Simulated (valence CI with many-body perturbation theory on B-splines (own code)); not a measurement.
# Ts¹⁰³⁺: what the settings do

Computed by relativistic CI+MBPT: four valence electrons over a frozen Dirac-Fock core [Ne], a basis of 6 s, 6 p, 5 d, 3 f, 1 g functions for each j, with the one-electron correlation potential Σ1 (screened to all orders), the two-electron term Σ2, the three-electron term Σ3, Breit, model QED; selected single and double excitations, second order for the rest, scaled by the run's own slope (own B-spline code, finite nucleus).

The last digits are not significant, and no measured levels were compared; by estimate large intervals hold to a few tenths of a per cent, small ones and those within an open d or f shell to about a per cent. The start configuration was taken from a lighter ion of the sequence.

The reference run has the lowest level (3s^2 3p1/2^2) J=0 and an ionisation energy of 21951.8 eV. Its largest variational space holds 10000 state functions.

Levels are named by their leading jj configuration (3d3/2^4 stands for four electrons in 3d with j = 3/2), which in mixed levels can hold well under half, so a name can repeat and another be missing.

Changed runs:
A. factor on the speed of light 1 → 10; QED terms on → off
B. cutoff of virtual states (hartree) 27378 → 19080
C. screening of Σ1 on → off
D. closed core [Ne] → [Ne] 3s1 (bad on purpose)

Excitation energies of the reference run in Ry, and shifts in cm⁻¹:

```csv
Level,Reference,A,B,C
(3s^2 3p1/2 3p3/2) J=1,284.18,-31089738,-268,+67
(3s^2 3p1/2 3p3/2) J=2,285.10,-31115195,-268,+67
(3s 3p1/2^2 3p3/2) J=2,308.47,-32265992,-242,+32
(3s 3p1/2^2 3p3/2) J=1,311.53,,-258,+42
(3s^2 3p1/2 3d3/2) J=2,313.08,,-317,+75
(3s^2 3p1/2 3d3/2) J=1,320.25,,-301,+66
(3s 3p1/2^2 3d3/2) J=1,338.18,,-289,+41
(3s 3p1/2^2 3d3/2) J=2,339.29,,-289,+41
(3s^2 3p1/2 3d5/2) J=2,364.74,,-325,+106
(3s^2 3p1/2 3d5/2) J=3,365.15,,-326,+106
(3s 3p1/2^2 3d5/2) J=3,389.12,,-297,+70
(3s 3p1/2^2 3d5/2) J=2,391.28,,-297,+70
Ionisation energy (eV),21951.8,-4695.2,-0.04,+0.014
```

A blank means that the level has no clear partner in that run.

Run D: It gave no result: the perturbation theory needs a core of closed shells. The program said: "the core must hold closed shells only".

Timing: 4 of the runs behind this needed 12 to 13 s of wall time each, on one thread of Arm Neoverse V1. The hosts were shared, so the times are rough.
